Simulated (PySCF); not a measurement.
# CH4Si2 (charge 0, multiplicity 1)

Calculation: PBE0-D3(BJ)/def2-TZVP run with PySCF 2.14.0. In this run the bonds changed from the drawn structure C1=[SiH][SiH2]1.

```
Item                                  Value
-------------  ----------------------------
HOMO                               -6.89 eV
dipole moment                        0.42 D
LUMO                               -1.32 eV
HOMO–LUMO gap                       5.57 eV
total energy                   -619.1616 Ha
cost           very roughly 16 core-seconds
```

Bond lengths (Å): C1–Si2 1.736, C1–Si3 1.791, C1–H4 1.079, Si2–Si3 2.525, Si3–H5 1.589, Si3–H6 1.486, Si3–H7 1.486. Angles (°): Si2–C1–Si3 91.4, Si2–C1–H4 135.3, Si3–C1–H4 133.2, C1–Si2–Si3 45.2, C1–Si3–Si2 43.4, C1–Si3–H5 91.1, C1–Si3–H6 121.4, C1–Si3–H7 121.3, Si2–Si3–H5 47.7, Si2–Si3–H6 123.4, Si2–Si3–H7 123.4, H5–Si3–H6 103.9, H5–Si3–H7 103.9, H6–Si3–H7 109.4.
